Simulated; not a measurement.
Spin states of Si(Me)3(OH), started from a rough parent molecule geometry. Each multiplicity (1, 3) was relaxed separately from this start (or a copy with other small noise):

```xyz
15

C     -0.1955     1.2683    -1.2703
Si    -0.1743     0.1196     0.2498
C     -1.0381    -1.6087    -0.1886
C      1.6579    -0.1100     0.7917
O     -1.0969     0.7065     1.4148
H      0.3148     0.8575    -2.0925
H      0.1804     2.2455    -1.0435
H     -1.2203     1.4105    -1.6338
H     -0.9968    -2.2948     0.6910
H     -0.4735    -2.1037    -0.9964
H     -2.0355    -1.4961    -0.4573
H      2.2262    -0.5509     0.0190
H      2.0735     0.8416     1.0247
H      1.6796    -0.7724     1.6714
H     -0.9015     1.4872     1.8201
```

Charge 0. Energies are electronic, without zero-point terms. Runs at multiplicity 5 are not shown (unconverged, doubtful or too high), so this orders the listed states alone. The multiplicity alone is fixed; the spatial state is the one that the search reached.

Results with PBE0/def2-TZVP (unrestricted):

```json
[
 {"state": "singlet", "ΔE (kcal/mol)": "0.0", "<S²>": "0.00", "point group": "Cs", "bonding": "same bonds, tetrahedral", "Hessian": "minimum"},
 {"state": "triplet", "ΔE (kcal/mol)": "118.0", "<S²>": "2.00", "point group": "C1", "bonding": "separated C3H9OSi + H (closest contact H···H 3.4 Å), C[Si](C)(C)[O].[H]", "Hessian": "minimum of the loosely bound pieces"}
]
```

- singlet: distances Si2–C1 1.872 Å, Si2–C3 1.863 Å, Si2–C4 1.872 Å, Si2–O5 1.660 Å; angles at Si2 105, 109, 110, 110, 111, 111°.
- triplet: distances Si2–C1 1.868 Å, Si2–C3 1.868 Å, Si2–C4 1.880 Å, Si2–O5 1.666 Å; angles at Si2 101, 111, 111, 111, 112, 112°.

triplet: Which piece holds the spin is not read from the run.
triplet: Distances between the pieces and their soft modes are only loosely converged.
